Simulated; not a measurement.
**One arrangement of a pair**

The pair of F⁻ (SMILES [F-], atom 1) and C₃H₃N (SMILES C=CC#N, atoms 2–8), both closed shells, in one local arrangement (a lower one may exist), relaxed at PBE0-D4/def2-TZVPD:

```csv
atom,x (Å),y (Å),z (Å)
F1,-0.2953,0.8463,-2.9378
C2,0.4698,0.1173,-0.5212
C3,-0.4304,-0.0984,0.4456
C4,-0.0935,-0.4930,1.7707
N5,0.1644,-0.8138,2.8516
H6,1.5208,-0.0214,-0.2638
H7,0.1569,0.4393,-1.5938
H8,-1.4928,0.0239,0.2487
```

Computed with an electronic-structure code (basis: def2-TZVPPD, with def2-QZVPPD for the basis limit); correlated methods freeze the cores. B3LYP uses VWN-RPA correlation. Extrapolation: Hartree–Fock as exp(−7.88 √X), correlation as X^−2.97. Interaction energies count from these two fragments, frozen as in the pair, with the counterpoise correction; negative means bound.

(1) What is the interaction energy by CCSD(T) at an estimated basis limit (MP2 extrapolated from triple and quadruple zeta, plus CCSD(T) − MP2 in triple zeta)? (To be estimated.)

(2) Which atoms make the shortest contact between the fragments?

The T1 diagnostic stays at or below 0.023. The restricted Hartree–Fock reference is unstable towards an unrestricted one at one or more of these structures.

## Answers

(1) By the calculation: -27.26 kcal/mol. Hartree–Fock alone gives -26.35 kcal/mol at the basis limit. It counts from the two fragments frozen as in the pair.

The same quantity by other methods in triple zeta, and each one's difference from that estimate:
```tsv
method	E_int (kcal/mol)	difference
PBE-D4	-29.29	-2.03
revPBE-D4	-27.70	-0.43
BLYP-D4	-27.15	0.11
r2SCAN-D4	-30.16	-2.90
B97M-V	-28.47	-1.20
PBE0-D4	-30.02	-2.76
B3LYP-D4	-28.41	-1.15
HSE06-D4	-30.07	-2.80
wB97X-V	-27.95	-0.69
wB97M-V	-28.19	-0.92
B2PLYP	-26.75	0.52
HF	-26.19	1.08
MP2	-25.46	1.81
CCSD	-25.70	1.57
CCSD(T)	-25.95	1.31
```
Differences are method less estimate.

(2) F1 and H7, 1.48 Å apart.

Energy to bend the free fragments (PBE0-D4 minima) into their shapes in the pair, CCSD(T)/def2-TZVPPD: C₃H₃N 2.63 kcal/mol. This must be added to the interaction energy to get the binding energy from relaxed fragments.

Basis-set superposition shift (counterpoise-corrected less uncorrected): CCSD(T) 1.16; MP2 1.15; HF 0.05; PBE0-D4 0.07; wB97M-V 0.05 kcal/mol.

For scale, one of the runs: CCSD(T)/def2-TZVPPD, 239 basis functions, launched by `dft run in.yaml --threads 4 --pin off --events-out ev --progress --plain --max-ram 9574MiB`. The run took 120 s on 4 CPU threads of an Arm Neoverse V2 (shared host), with 4.9 GiB of host memory at its peak.
